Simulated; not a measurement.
These are B3LYP-D3(BJ)/def2-TZVP in values and carry that method's errors. The molecule is silacyclobutadiene, C1=C[SiH]=C1, run as a closed-shell singlet; the relaxation keeps the four-membered ring with its alternating single and double bonds. No frequencies were computed at this level; a stability line speaks of the orbitals, not of the geometry.

Input:
```yaml
crystal:
  periodic: [false, false, false]
  atoms:
    - { symbol: C, position_ang: [0.563432, -0.771675, 0.266472] }
    - { symbol: C, position_ang: [1.040976, 0.454295, -0.012952] }
    - { symbol: Si, position_ang: [-0.778269, 1.023936, -0.357185] }
    - { symbol: C, position_ang: [-0.908311, -0.688887, 0.089377] }
    - { symbol: H, position_ang: [1.101538, -1.658896, 0.561774] }
    - { symbol: H, position_ang: [2.040538, 0.840024, -0.010509] }
    - { symbol: H, position_ang: [-1.423013, 2.264677, -0.757691] }
    - { symbol: H, position_ang: [-1.63689, -1.463474, 0.220713] }
basis:
  gaussian: { orbitals: def2-tzvp }
hamiltonian:
  xc: b3lyp
  dispersion: d3bj
relax:
  max_steps: 150
```

Output:

```
Functional definition: B3LYP
977 factors; their error is unknown
mean field evaluation 1: about -11035.1629 eV, gradient 7.8e1 eV
mean field evaluation 2: about -10967.1124 eV, gradient 1.6e2 eV
mean field evaluation 4: about -11049.5968 eV, gradient 2.5e1 eV
mean field evaluation 8: about -11051.3762 eV, gradient 1.6e-1 eV
mean field evaluation 16: about -11051.3889 eV, gradient 2.6e-4 eV
mean field -11051.38884886 eV, -406.1310492951 hartree, gradient 1.6e-5 eV, S^2 0.000000; 0 other end points of the search recorded, 0 dependent functions left out
reference -11051.38909260 eV, -406.1310582523 hartree; 18, 18 occupied and 136, 136 virtual orbitals, 977 factors
relax step   1: F+E_penalty+E_count = -11051.69058430 eV  Δ(F+E_penalty+E_count) = +0.000e0 eV  max|allowed force component| = 2.383e0 eV/Å  Δτ_max = 0.0000 Å  (34 SCF iters, accepted)
these checks for a lower state are left out or cut short: starts, cluster_reference, orbital_swaps, neighbouring_geometries, increment
977 factors; their error is unknown
mean field -11051.56123113 eV, -406.1373842267 hartree, gradient 1.1e-5 eV, S^2 0.000000; 0 other end points of the search recorded, 0 dependent functions left out
reference -11051.56147510 eV, -406.1373931925 hartree; 18, 18 occupied and 136, 136 virtual orbitals, 977 factors
relax step   2: F+E_penalty+E_count = -11051.85765998 eV  Δ(F+E_penalty+E_count) = -1.671e-1 eV  max|allowed force component| = 1.295e0 eV/Å  Δτ_max = 0.0614 Å  (38 SCF iters, accepted)
these checks for a lower state are left out or cut short: starts, cluster_reference, orbital_swaps, neighbouring_geometries, increment
977 factors; their error is unknown
mean field evaluation 32: about -11051.5603 eV, gradient 4.7e0 eV
mean field -11051.61266354 eV, -406.1392743331 hartree, gradient 9.2e-6 eV, S^2 0.000000; 0 other end points of the search recorded, 0 dependent functions left out
reference -11051.61290684 eV, -406.1392832740 hartree; 18, 18 occupied and 136, 136 virtual orbitals, 977 factors
relax step   3: F+E_penalty+E_count = -11051.90735340 eV  Δ(F+E_penalty+E_count) = -4.969e-2 eV  max|allowed force component| = 3.443e-1 eV/Å  Δτ_max = 0.0532 Å  (38 SCF iters, accepted)
these checks for a lower state are left out or cut short: starts, cluster_reference, orbital_swaps, neighbouring_geometries, increment
977 factors; their error is unknown
mean field -11051.61658033 eV, -406.1394182723 hartree, gradient 2.4e-5 eV, S^2 0.000000; 0 other end points of the search recorded, 0 dependent functions left out
reference -11051.61682350 eV, -406.1394272088 hartree; 18, 18 occupied and 136, 136 virtual orbitals, 977 factors
relax step   4: F+E_penalty+E_count = -11051.91117444 eV  Δ(F+E_penalty+E_count) = -3.821e-3 eV  max|allowed force component| = 1.008e-1 eV/Å  Δτ_max = 0.0130 Å  (37 SCF iters, accepted)
these checks for a lower state are left out or cut short: starts, cluster_reference, orbital_swaps, neighbouring_geometries, increment
977 factors; their error is unknown
mean field -11051.61765802 eV, -406.1394578768 hartree, gradient 2.3e-5 eV, S^2 0.000000; 0 other end points of the search recorded, 0 dependent functions left out
reference -11051.61790110 eV, -406.1394668098 hartree; 18, 18 occupied and 136, 136 virtual orbitals, 977 factors
relax step   5: F+E_penalty+E_count = -11051.91229975 eV  Δ(F+E_penalty+E_count) = -1.125e-3 eV  max|allowed force component| = 4.858e-2 eV/Å  Δτ_max = 0.0125 Å  (34 SCF iters, accepted)
these checks for a lower state are left out or cut short: starts, cluster_reference, orbital_swaps, neighbouring_geometries, increment
977 factors; their error is unknown
mean field -11051.61769696 eV, -406.1394593077 hartree, gradient 2.3e-5 eV, S^2 0.000000; 0 other end points of the search recorded, 0 dependent functions left out
reference -11051.61794003 eV, -406.1394682405 hartree; 18, 18 occupied and 136, 136 virtual orbitals, 977 factors
relax step   6: F+E_penalty+E_count = -11051.91235275 eV  Δ(F+E_penalty+E_count) = -5.300e-5 eV  max|allowed force component| = 2.426e-2 eV/Å  Δτ_max = 0.0052 Å  (36 SCF iters, accepted)
these checks for a lower state are left out or cut short: starts, cluster_reference, orbital_swaps, neighbouring_geometries, increment
977 factors; their error is unknown
mean field evaluation 64: about -11051.6175 eV, gradient 4.3e-1 eV
mean field -11051.61772734 eV, -406.1394604242 hartree, gradient 2.3e-5 eV, S^2 0.000000; 0 other end points of the search recorded, 0 dependent functions left out
reference -11051.61797042 eV, -406.1394693571 hartree; 18, 18 occupied and 136, 136 virtual orbitals, 977 factors
relax step   7: F+E_penalty+E_count = -11051.91238564 eV  Δ(F+E_penalty+E_count) = -3.289e-5 eV  max|allowed force component| = 1.062e-2 eV/Å  Δτ_max = 0.0032 Å  (35 SCF iters, accepted)
these checks for a lower state are left out or cut short: starts, cluster_reference, orbital_swaps, neighbouring_geometries, increment
977 factors; their error is unknown
mean field -11051.61774493 eV, -406.1394610706 hartree, gradient 2.3e-5 eV, S^2 0.000000; 0 other end points of the search recorded, 0 dependent functions left out
reference -11051.61798801 eV, -406.1394700036 hartree; 18, 18 occupied and 136, 136 virtual orbitals, 977 factors
relax step   8: F+E_penalty+E_count = -11051.91239953 eV  Δ(F+E_penalty+E_count) = -1.389e-5 eV  max|allowed force component| = 1.559e-3 eV/Å  Δτ_max = 0.0015 Å  (36 SCF iters, accepted)
977 factors; their error is unknown
mean field evaluation 96: about -11051.6177 eV, gradient 3.7e-3 eV
mean field -11051.61774493 eV, -406.1394610706 hartree, gradient 2.3e-5 eV, S^2 0.000000; 1 other end points of the search recorded, 0 dependent functions left out
reference -11051.61798801 eV, -406.1394700036 hartree; 18, 18 occupied and 136, 136 virtual orbitals, 977 factors
Total energy: -11051.91264261 eV, -406.1502983606 hartree
Atom 0 at     0.550763    -0.719394     0.251202 Å, force     0.001559     0.000667    -0.000247 eV/Å
Atom 1 at     1.089391     0.482023    -0.014810 Å, force    -0.000139    -0.001094     0.000352 eV/Å
Atom 2 at    -0.717908     0.972682    -0.336837 Å, force    -0.000294    -0.000066     0.000011 eV/Å
Atom 3 at    -0.972227    -0.658227     0.074419 Å, force    -0.000741     0.000363    -0.000129 eV/Å
Atom 4 at     1.083413    -1.619604     0.549082 Å, force    -0.000511    -0.000275     0.000062 eV/Å
Atom 5 at     2.110976     0.814877     0.003352 Å, force    -0.000039     0.000420    -0.000077 eV/Å
Atom 6 at    -1.470808     2.185486    -0.741708 Å, force    -0.000018     0.000080    -0.000064 eV/Å
Atom 7 at    -1.673600    -1.457843     0.215300 Å, force     0.000185    -0.000095     0.000092 eV/Å
Dipole moment:     0.031749     0.184476    -0.046205 e Å
```

Cost: around 40 core-seconds (rough).
